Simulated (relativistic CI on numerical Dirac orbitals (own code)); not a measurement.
Energy levels of Mt XLVI

Method of calculation: Dirac-Coulomb-Breit CI, KLI orbitals optimised for each configuration, a model potential for QED, unscaled Slater integrals (own radial code, finite nucleus).

Configurations in the expansion (outside the closed core [Kr] 4d10): 4f14.5s2.5p2, 4f14.5s.5p3, 4f14.5s2.5p.5d, 4f14.5p4, 4f14.5s2.5d2, 4f14.5s2.5p.5f, 4f14.5s.5p2.5d, 4f14.5s2.5p.5g, 4f14.5s2.5f2, 4f14.5s.5p2.5f, 4f14.5p2.5d2, 4f12.5s2.5p4, 4f14.5s2.5d.5f, 4f14.5s.5p2.5g, 4f14.5p3.5d, 4f14.5s.5p.5d2, 4f14.5s2.5p.6s, 4f13.5s2.5p3, 4f14.5s2.5g2, 4f14.5s2.5d.6s, 4f13.5s.5p4, 4f14.5p2.5f2, 4f14.5s2.5d.5g, 4f14.5s2.5p.6p, 4f14.5p3.5f, 4f14.5s.5p.5d.5f, 4f14.5s2.5f.6s, 4f14.5p3.6s, 4f14.5s.5p.5d.6s, 4f13.5s.5p3.5d, 4f13.5s2.5p.5d2, 4f14.5p2.5g2, 4f14.5s.5p2.6s, 4f14.5s2.5p.6d, 4f13.5s2.5p2.5d, 4f14.5s2.5f.5g. Levels of other configurations are missing.

The lowest level is 4f14.5s2.5p2 3P_0, with 68 % of that term; Hund's rules for 4f14.5s2.5p2 give 3P with J = 0, in agreement.

```
No.   Configuration  Term  J   E (Ry)    %  Landé g  Lifetime (s)        jj configuration (%)
  1    4f14.5s2.5p2    3P  0   0.0000   68                                      5p1/2^2 (100)
  2    4f14.5s2.5p2    3P  1  16.1731  100    1.497      1.71e-08           5p1/2 5p3/2 (100)
  3    4f14.5s2.5p2    1D  2  16.4269   65    1.167      5.13e-08           5p1/2 5p3/2 (100)
  4     4f14.5s.5p3   3P°  2  23.9308   48    1.519      2.00e-11               5s 5p3/2 (98)
  5     4f14.5s.5p3   3D°  1  24.8522   30    1.121      4.23e-13               5s 5p3/2 (96)
  6  4f14.5s2.5p.5d   3F°  2  27.9357   75    0.759      1.88e-11            5p1/2 5d3/2 (99)
  7  4f14.5s2.5p.5d   3D°  1  29.0275   50    0.841      1.29e-13            5p1/2 5d3/2 (97)
  8  4f14.5s2.5p.5d   3P°  2  31.3683   47    1.290      1.02e-12            5p1/2 5d5/2 (98)
  9  4f14.5s2.5p.5d   3F°  3  31.4092   49    1.110      1.31e-12            5p1/2 5d5/2 (99)
 10    4f14.5s2.5p2    3P  2  32.8084   65    1.324      2.29e-09                5p3/2^2 (99)
 11    4f14.5s2.5p2    1S  0  33.3880   67               2.12e-09                5p3/2^2 (99)
 12  4f14.5s.5p2.5d    3D  1  35.7564   46    0.466      7.88e-12       5s 5p1/2^2 5d3/2 (99)
 13  4f14.5s.5p2.5d    3D  2  35.9961   30    1.124      7.73e-12       5s 5p1/2^2 5d3/2 (98)
 14  4f14.5s.5p2.5d    3D  3  39.0364   37    1.342      1.26e-12       5s 5p1/2^2 5d5/2 (98)
 15  4f14.5s.5p2.5d    3F  2  39.4918   27    1.038      1.20e-12       5s 5p1/2^2 5d5/2 (98)
 16     4f14.5s.5p3   3D°  2  39.7515   50    1.555      1.08e-12       5s 5p1/2 5p3/2^2 (98)
 17     4f14.5s.5p3   3D°  3  40.3654   98    1.325      1.28e-12       5s 5p1/2 5p3/2^2 (98)
 18     4f14.5s.5p3   3P°  0  40.6943   97               6.19e-13       5s 5p1/2 5p3/2^2 (97)
 19     4f14.5s.5p3   3P°  1  41.2399   36    1.308      3.25e-13       5s 5p1/2 5p3/2^2 (97)
 20     4f14.5s.5p3   1D°  2  41.2931   73    1.091      2.48e-13       5s 5p1/2 5p3/2^2 (95)
 21     4f14.5s.5p3   3S°  1  41.3626   31    1.344      2.27e-13       5s 5p1/2 5p3/2^2 (99)
 22  4f14.5s2.5p.5d   3D°  2  45.0341   50    1.050      1.53e-13            5p3/2 5d3/2 (94)
 23  4f14.5s2.5p.5d   3P°  0  45.1597   97               1.84e-13            5p3/2 5d3/2 (97)
 24  4f14.5s2.5p.5d   3F°  3  45.1775   49    1.086      2.01e-13            5p3/2 5d3/2 (97)
 25  4f14.5s2.5p.5d   3P°  1  45.1860   56    1.102      1.78e-13            5p3/2 5d3/2 (97)
 26  4f14.5s2.5p.5f    3G  3  45.5579   72    0.821      8.29e-13            5p1/2 5f5/2 (98)
 27  4f14.5s2.5p.5f    3F  2  45.9631   45    0.882      8.23e-13            5p1/2 5f5/2 (98)
 28  4f14.5s2.5p.5f    3D  3  46.6207   52    1.200      9.77e-13            5p1/2 5f7/2 (98)
 29  4f14.5s2.5p.5f    3G  4  46.6261   42    1.082      1.19e-12            5p1/2 5f7/2 (99)
 30  4f14.5s2.5p.5d   3F°  4  47.2451   99    1.246      4.56e-09            5p3/2 5d5/2 (99)
 31  4f14.5s2.5p.5d   3P°  2  47.6324   44    1.234      1.68e-12            5p3/2 5d5/2 (98)
 32    4f13.5s2.5p3    3G  5  48.2095   53    1.196                       4f7/2^7 5p3/2 (100)
 33    4f13.5s2.5p3    3D  2  48.2689   31    1.046      1.05e-09          4f7/2^7 5p3/2 (99)
 34    4f13.5s2.5p3    3F  3  48.3782   34    1.134      2.20e-09         4f7/2^7 5p3/2 (100)
 35  4f14.5s2.5p.5d   3D°  3  48.4117   63    1.210      5.54e-13            5p3/2 5d5/2 (97)
 36    4f13.5s2.5p3    3F  4  48.5152   50    1.176      5.60e-09         4f7/2^7 5p3/2 (100)
 37  4f14.5s2.5p.5d   1P°  1  48.5836   63    1.069      8.81e-13            5p3/2 5d5/2 (98)
 38        4f14.5p4    3P  2  49.0177   61    1.315      2.87e-13                5p3/2^2 (91)
 39        4f14.5p4    1S  0  49.5376   59               3.11e-13                5p3/2^2 (91)
 40    4f13.5s2.5p3    3D  1  50.4653   60    0.479      3.02e-10  4f5/2^5 4f7/2^8 5p3/2 (99)
 41    4f13.5s2.5p3    3G  4  50.6503   27    1.033      1.85e-09  4f5/2^5 4f7/2^8 5p3/2 (99)
 42    4f13.5s2.5p3    3F  2  50.7531   46    0.872      1.76e-10  4f5/2^5 4f7/2^8 5p3/2 (99)
 43    4f13.5s2.5p3    3F  3  50.8604   33    0.992      3.04e-10  4f5/2^5 4f7/2^8 5p3/2 (99)
 44  4f14.5s.5p2.5d    5D  0  51.2735   82               4.26e-12   5s 5p1/2 5p3/2 5d3/2 (97)
 45  4f14.5s.5p2.5d    5D  1  51.3140   51    1.128      6.26e-12   5s 5p1/2 5p3/2 5d3/2 (99)
```

Energies count from the lowest computed level; ° marks odd parity; lifetimes are radiative, by E1, M1, E2, M2 decay to levels of this space only; some are left blank where a channel outside the calculation adds to the decay or the decay crosses a small, uncertain gap. Filled j subshells are mostly left out of the jj labels.

The mean weight of the leading LS term, summed over parents, in these 45 levels is 56 %, and that of the leading jj configuration (from the same eigenvectors) 98 %, so jj coupling describes them better and the LS labels are nominal.

At this charge energies of transitions that change n are usually good to better than 1 %, and those within a shell (Δn = 0) to a few per cent.

LS names give the leading component of a level, which can be under half, so a name can repeat, a term be missing and a line seem to break the LS rules.

Timing: the run behind this took 7.1 s of wall time on one thread (processor not recorded).
